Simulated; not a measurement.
The neodymium ion Nd2+, configuration [Xe] 4f3.5 6s0.5 (fractional occupations, a model configuration). Calculated with a radial shooting solver on a logarithmic mesh with Libxc functionals: Dirac Kohn-Sham, exchange-only LDA, spin-unpolarised, spherical densities, point nucleus; open shells fill j = l - 1/2 first.

Normalised radial functions P(r) = r R(r) (large component), r in bohr:

r,5p1/2,4f5/2,4f7/2
0.002811,0.0083,0.0000,0.0000
0.003273,0.0101,0.0000,0.0000
0.00381,0.0125,0.0000,0.0000
0.004436,0.0155,0.0000,0.0000
0.005164,0.0192,0.0000,0.0000
0.006011,0.0238,0.0000,0.0000
0.006943,0.0292,0.0000,0.0000
0.008082,0.0362,0.0000,0.0000
0.009409,0.0448,0.0000,0.0000
0.01095,0.0553,0.0000,0.0000
0.01275,0.0679,0.0000,0.0000
0.01485,0.0828,0.0001,0.0001
0.01728,0.1001,0.0002,0.0001
0.02012,0.1196,0.0003,0.0002
0.02342,0.1409,0.0004,0.0004
0.02705,0.1619,0.0008,0.0007
0.03149,0.1833,0.0013,0.0012
0.03666,0.2017,0.0022,0.0020
0.04268,0.2140,0.0036,0.0034
0.04968,0.2160,0.0060,0.0057
0.05784,0.2033,0.0099,0.0094
0.06733,0.1717,0.0160,0.0152
0.07839,0.1182,0.0254,0.0244
0.09126,0.0426,0.0398,0.0383
0.1054,-0.0453,0.0597,0.0576
0.1227,-0.1456,0.0896,0.0868
0.1428,-0.2375,0.1314,0.1277
0.1663,-0.3000,0.1877,0.1829
0.1936,-0.3113,0.2605,0.2546
0.2254,-0.2556,0.3508,0.3437
0.2623,-0.1300,0.4571,0.4487
0.3054,0.0486,0.5747,0.5654
0.3556,0.2431,0.6957,0.6857
0.4106,0.3951,0.8034,0.7932
0.478,0.4710,0.8974,0.8878
0.5565,0.4244,0.9601,0.9516
0.6479,0.2503,0.9838,0.9771
0.7542,-0.0212,0.9670,0.9625
0.878,-0.3326,0.9134,0.9113
1.022,-0.6174,0.8305,0.8308
1.19,-0.8191,0.7279,0.7303
1.385,-0.9058,0.6153,0.6195
1.6,-0.8804,0.5075,0.5129
1.863,-0.7637,0.3993,0.4054
2.168,-0.5943,0.3019,0.3081
2.524,-0.4146,0.2184,0.2243
2.939,-0.2577,0.1502,0.1554
3.421,-0.1413,0.0974,0.1017
3.983,-0.0674,0.0588,0.0620
4.636,-0.0274,0.0326,0.0348
5.397,-0.0092,0.0163,0.0176
6.233,-0.0027,0.0075,0.0082
7.257,-0.0006,0.0028,0.0031
8.448,-0.0001,0.0009,0.0010
9.835,0.0000,0.0002,0.0003
11.45,0.0000,0.0000,0.0001

5p1/2: eigenvalue -38.367 eV, 3 radial nodes at r = 0.0981, 0.294, 0.746 bohr, <r> = 1.63 bohr, 90 % of the charge inside 2.39 bohr. 4f5/2: eigenvalue -17.176 eV, 0 radial nodes, <r> = 1.03 bohr, 90 % of the charge inside 1.79 bohr. 4f7/2 (empty): eigenvalue -16.745 eV, 0 radial nodes, <r> = 1.04 bohr, 90 % of the charge inside 1.82 bohr.

Timing: the run behind this took 0.21 s of wall time on one thread (processor not recorded).
